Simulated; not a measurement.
Input (PBE0/def2-SVP):

Input:
```yaml
crystal:
  periodic: [false, false, false]
  atoms:
    - {symbol: Y, position_ang: [-0.05165255, 0.09391166, 0.22549220]}
    - {symbol: F, position_ang: [-1.59608398, -1.15803817, -0.28261149]}
    - {symbol: F, position_ang: [0.09623841, 1.67458215, -1.07467136]}
    - {symbol: F, position_ang: [1.72367328, -0.92349452, 0.38014998]}
basis:
  gaussian:
    orbitals: def2-SVP
hamiltonian:
  xc: {name: PBE0}
total_charge: -1
magnetization: {spin_polarized: true, initial_magnetization: 1}
```

End of the output:

```
integrals: 0.02 GiB planned
693 factors; integrals over basis functions are off by at most 5.5e-4 eV
mean field: 0.33 GiB planned
mean field evaluation 1: about -9186.4380 eV, gradient 6.9e0 eV
mean field evaluation 2: about -9186.2255 eV, gradient 1.3e1 eV
mean field evaluation 4: about -9186.8009 eV, gradient 7.2e-1 eV
mean field evaluation 8: about -9186.9115 eV, gradient 1.1e-1 eV
mean field evaluation 16: about -9186.9115 eV, gradient 3.6e-5 eV
mean field -9186.91153755 eV, -337.6127718925 hartree, gradient 3.6e-5 eV, S^2 0.750403; 0 other end points of the search recorded, 0 dependent functions left out
reference -9186.91157687 eV, -337.6127733375 hartree; 20, 19 occupied and 53, 54 virtual orbitals, 693 factors
Total energy: -9186.91157687 eV, -337.6127733375 hartree
```
